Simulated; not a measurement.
Results of a calculation; reference values are marked as such.
Tc IV, configuration [Kr] 4d4.

Level of theory: scalar-relativistic Kohn-Sham, PBEsol, spin-polarised, spherical densities, point nucleus; open shells are filled with parallel spins first (spin-orbit coupling, left out, can overturn this in heavy ions) (a radial shooting solver on a logarithmic mesh with Libxc functionals).

Energy parts (eV):
| part | energy |
|---|---|
| total | -116507.272 |
| kinetic | 120297.411 |
| electron-nucleus | -279637.878 |
| Hartree | 46240.681 |
| exchange-correlation | -3407.486 |

Orbitals (lengths in bohr, moments of r in powers of bohr; r(max) is where P^2 peaks):
orbital  occ.  eigenvalue (eV)   r(max)     <r^2>
1s up       1        -20886.71  0.02229  0.001588
1s down     1        -20886.72  0.02229  0.001588
2s up       1        -3006.769   0.1262   0.02640
2s down     1        -3006.186   0.1262   0.02640
2p up       3        -2694.738   0.1009   0.02078
2p down     3        -2694.297   0.1009   0.02077
3s up       1        -548.8499   0.3725    0.1979
3s down     1        -548.5150   0.3725    0.1978
3p up       3        -446.4852   0.3658    0.2019
3p down     3        -446.1090   0.3659    0.2017
3d up       5        -280.7730   0.3111    0.1912
3d down     5        -280.2120   0.3113    0.1909
4s up       1        -104.7224   0.9489     1.256
4s down     1        -101.8076   0.9447     1.243
4p up       3         -76.5513    1.021     1.535
4p down     3         -73.4052    1.016     1.520
4d up       4         -36.4272    1.239     2.671
4d down     0         -33.0798    1.229     2.728
5s up       0         -28.3822    2.344     7.406
5s down     0         -26.0693    2.391     7.731
5p up       0         -21.7576    2.716     9.998

The highest occupied level is 4d up at -36.427 eV. The density falls to 0.001 e/bohr^3 at r = 3.24 bohr. Spin moment in Bohr magnetons: 4. Summed over all electrons, <r^2> = 26.05 bohr^2, which gives a Langevin (diamagnetic) susceptibility term of -20.6 x 10^-6 cm^3/mol. For comparison, the ionisation energy in NIST's Atomic Spectra Database is 41 eV (theoretical). In exact Kohn-Sham theory the highest level is minus the ionisation energy, but local and semilocal functionals leave it too shallow, through self-interaction and a potential that decays too fast; potentials with the right tail come closer.

Run time: the calculation behind this needed 0.19 s (wall time) on one thread (processor not recorded).
